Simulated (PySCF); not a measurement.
C3H9Bi, singlet, geometry from GFN2-xTB (such geometries of metal compounds can be far from the true shape) (core potentials on Bi); CAMB3LYP/def2-SV(P) run with PySCF.

Starting point, a job that works:

Here is a job for PySCF.
```python
from pyscf import gto, scf, dft

mol = gto.M(
    atom='''
Bi   -0.002659   -0.004640    0.327743
C    -1.054870   -1.539191   -0.968824
H    -0.644258   -2.523836   -0.787761
H    -0.909467   -1.279089   -2.007316
H    -2.114519   -1.549539   -0.749581
C    -0.805824    1.709749   -0.920807
H    -0.653336    1.483239   -1.966131
H    -0.285046    2.626103   -0.675622
H    -1.863857    1.841177   -0.735861
C     1.883531   -0.130710   -0.925042
H     1.611031   -0.120001   -1.970456
H     2.416855   -1.046397   -0.705692
H     2.526288    0.714369   -0.716193
''',
    basis='def2-sv(p)',
    ecp={'Bi': 'def2-sv(p)'},
    charge=0,
    spin=0,
    verbose=5,
)

mf = dft.RKS(mol)
mf.xc = 'camb3lyp'
mf.kernel()
```

It converges to -334.11918 Eh.

Edit:
```diff
     spin=0,
+    max_memory=4,
 )
```

Question: What happens when this is run?

Answer: max_memory was typed in GB, but PySCF reads MB. The program accepts it and gives the same energy as the correct input, -334.11918 Eh, so here the slip does no harm.

Edit:
```diff
 mf = dft.RKS(mol)
-mf.xc = 'camb3lyp'
+mf.functional = 'camb3lyp'
 mf.kernel()
```

Question: Predict the outcome of the edited job.

Answer: The functional was set on a name that is no attribute, so the default LDA ran. The run ends without an error, but with the wrong result: -332.79573 Eh against -334.11918 Eh for the correct input (830.5 kcal/mol). Signs: functional in use LDA,VWN in place of camb3lyp.

Edit:
```diff
     charge=0,
-    spin=0,
+    spin=2,
 )
-mf = dft.RKS(mol)
+mf = dft.UKS(mol)
 mf.xc = 'camb3lyp'
```

Question: Predict the outcome of the edited job.

Answer: The spin was typed as 2, another state of the same parity. The run ends without an error, but with the wrong result: -333.93172 Eh against -334.11918 Eh for the correct input (117.6 kcal/mol). Signs: electrons (alpha, beta) 26, 24 in place of 25, 25; <S^2> 2.01 in place of 0.00.
